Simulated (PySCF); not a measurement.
# Telling isomers of C8H14 apart by NMR

No solvent, one averaged value for each set of equivalent atoms, non-relativistic, one computed conformer. GFN2-xTB geometry; GIAO PBE0/pcSseg-1 shieldings; PySCF.

Shifts are taken against calculated references (same method and geometry level): 1H and 13C against TMS. Where no couplings were computed, multiplicities follow the n + 1 count of equivalent neighbours, and m marks all less simple cases (inequivalent or close neighbours, rings, F or P nearby). Shifts are as computed. Against solution values, carbons near 30 ppm lie about +3 ppm off and those near 130 ppm about +5 ppm. Of 1211 compounds with measured shifts, 218 miss one by over three times the rms of a fit or turn the order of signals round; such compounds aren't used in these exercises.

(1) Tabulate the signals of `C1CCC2(C1)CCC2`, `C=C=C(CC)CCC`, `CCC=C1CC(C)C1` and their relative energies.

(2) What is the quickest way to tell C1CCC2(C1)CCC2 from CCC=C1CC(C)C1?

(3) What is the quickest way to tell C1CCC2(C1)CCC2 from C=C=C(CC)CCC?

(4) What is the quickest way to tell C=C=C(CC)CCC from CCC=C1CC(C)C1?

Results:

(1) 
| SMILES | carbon types | δC | δH | E rel. (kcal/mol) |
| --- | --- | --- | --- | --- |
| C1CCC2(C1)CCC2 | 1×C 7×CH2 | 49.0, 42.7, 39.7, 31.7, 15.2 | 2.01 (m, 4H), 1.91 (m, 2H), 1.80 (m, 4H), 1.54 (m, 4H) | 0.0 |
| C=C=C(CC)CCC | 2×C 4×CH2 2×CH3 | 217.0, 113.2, 83.2, 38.9, 29.5, 25.6, 16.7, 14.2 | 5.07 (s, 2H), 1.92 (m, 2H), 1.81 (m, 2H), 1.53 (m, 2H), 1.15 (t, 3H), 1.07 (t, 3H) | 23.3 |
| CCC=C1CC(C)C1 | 1×C 2×CH 3×CH2 2×CH3 | 140.9, 134.9, 38.1, 36.0, 26.8, 25.1, 24.8, 16.9 | 5.55 (t, 1H), 2.97 (m, 1H), 2.95 (m, 1H), 2.29 (m, 1H), 2.22 (m, 1H), 2.19 (m, 1H), 1.99 (m, 2H), 1.14 (d, 3H), 0.98 (t, 3H) | 13.4 |

Energies are electronic energies at PBE0/pcSseg-1 on these geometries, without zero-point or thermal terms, each for the one conformer computed, which needn't be the lowest.

(2) Count the carbon signals: 5 against 8. The first has a quaternary sp3 carbon in a ring (C) at 42.7 ppm, the second a fully substituted alkene carbon (C) at 140.9 ppm. Their most deshielded carbons lie at 49.0 and 140.9 ppm. In the proton spectra the most deshielded non-exchanging signals are 2.01 (m, 4H) and 5.55 (t, 1H).

(3) Count the carbon signals: 5 against 8. The first has a quaternary sp3 carbon in a ring (C) at 42.7 ppm, the second a central carbon of an allene (C) at 217.0 ppm. Their most deshielded carbons lie at 49.0 and 217.0 ppm. In the proton spectra the most deshielded non-exchanging signals are 2.01 (m, 4H) and 5.07 (s, 2H).

(4) Both give the same number of carbon signals, but DEPT or the intensities differ. The first has a central carbon of an allene (C) at 217.0 ppm, the second an alkene CH at 134.9 ppm. Their most deshielded carbons lie at 217.0 and 140.9 ppm. In the proton spectra the most deshielded non-exchanging signals are 5.07 (s, 2H) and 5.55 (t, 1H).

Cost: 3 timed runs behind this (PBE0/pcSseg-1 NMR shielding; inputs of 22 atoms) took 34 to 60 s of wall time each, on one thread of Arm Neoverse N1 (where recorded). Some hosts were shared with other jobs, which can slow a run.
